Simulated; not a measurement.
Values are calculated unless marked as measured or tabulated.
Ionisation ladder of gallium, from Ga I to Ga XXII. Each ion is in the ground configuration listed by NIST, and IE = E(next ion) - E(this ion). Level of theory: Dirac Kohn-Sham, BLYP, spin-unpolarised, spherical densities, finite nucleus; open shells fill j = l - 1/2 first; Fermi nuclear charge, rms radius 3.9973 fm (a radial shooting solver on a logarithmic mesh with Libxc functionals).

species,configuration,E (hartree),"IE, Delta-SCF (eV)",-e(HOMO) (eV),HOMO,<r> HOMO (bohr),"IE, NIST (eV)",kind,error (eV)
Ga I,[Ar] 3d10 4s2 4p1,-1944.39995,5.748,2.557,4p1/2,3.41,5.999,exp.,-0.251
Ga II,[Ar] 3d10 4s2,-1944.18872,21.239,16.366,4s1/2,2.22,20.515,exp.,+0.724
Ga III,[Ar] 3d10 4s1,-1943.40820,31.545,26.258,4s1/2,2.08,30.726,exp.,+0.819
Ga IV,[Ar] 3d10,-1942.24895,63.645,52.282,3d5/2,0.791,63.24,exp.,+0.404
Ga V,[Ar] 3d9,-1939.91003,88.055,75.441,3d5/2,0.747,86.0,semi-emp.,+2.045
Ga VI,[Ar] 3d8,-1936.67409,114.80,101.05,3d5/2,0.711,113,theory,+2.1
Ga VII,[Ar] 3d7,-1932.45543,143.67,128.89,3d5/2,0.680,141,theory,+2.9
Ga VIII,[Ar] 3d6,-1927.17556,174.55,158.79,3d5/2,0.653,170,theory,+4.6
Ga IX,[Ar] 3d5,-1920.76110,207.31,190.62,3d5/2,0.629,211,theory,-3.7
Ga X,[Ar] 3d4,-1913.14256,242.66,225.03,3d3/2,0.606,244,theory,-1.3
Ga XI,[Ar] 3d3,-1904.22481,279.09,260.59,3d3/2,0.587,280,theory,-0.9
Ga XII,[Ar] 3d2,-1893.96862,317.19,297.86,3d3/2,0.569,319,theory,-1.8
Ga XIII,[Ar] 3d1,-1882.31192,356.94,336.80,3d3/2,0.553,356,theory,+0.9
Ga XIV,[Ar],-1869.19463,471.92,452.60,3p3/2,0.578,471,semi-emp.,+0.7
Ga XV,[Ne] 3s2 3p5,-1851.85172,511.12,491.39,3p3/2,0.569,508.8,semi-emp.,+2.3
Ga XVI,[Ne] 3s2 3p4,-1833.06840,551.09,530.98,3p3/2,0.561,548,semi-emp.,+2.8
Ga XVII,[Ne] 3s2 3p3,-1812.81628,591.77,571.32,3p3/2,0.553,600,semi-emp.,-8.0
Ga XVIII,[Ne] 3s2 3p2,-1791.06919,639.25,618.29,3p1/2,0.539,640,semi-emp.,-0.7
Ga XIX,[Ne] 3s2 3p1,-1767.57718,681.48,660.30,3p1/2,0.532,677,semi-emp.,+4.5
Ga XX,[Ne] 3s2,-1742.53310,767.67,747.20,3s1/2,0.539,766,semi-emp.,+2.0
Ga XXI,[Ne] 3s1,-1714.32172,808.38,788.04,3s1/2,0.534,807.31,semi-emp.,+1.1
Ga XXII,[Ne],-1684.61419,2011.8,1951.2,2p3/2,0.187,2010,semi-emp.,+1.8

Reference values: NIST Atomic Spectra Database (exp. = measured, semi-emp. = semi-empirical, theory = theoretical value adopted there). Errors are taken from the NIST values before rounding. The ionisation energy per charge of the ion left behind rises most, in proportion, at Ga XXII ([Ne]), from 38.494 to 91.448 eV. Against the entries that are not theoretical the mean signed error is +0.4 % and the largest -4.2 %. Spin polarisation and multiplet splitting are left out, so open shells lie too high by an amount that depends on their filling.

Beside tabulated values, note that spin-unpolarised runs miss the spin-polarisation part of the exchange energy of open shells.

Run times: 23 timed runs behind this took 0.03 to 0.11 s of wall time each (median 0.06 s), on one thread (processor not recorded).
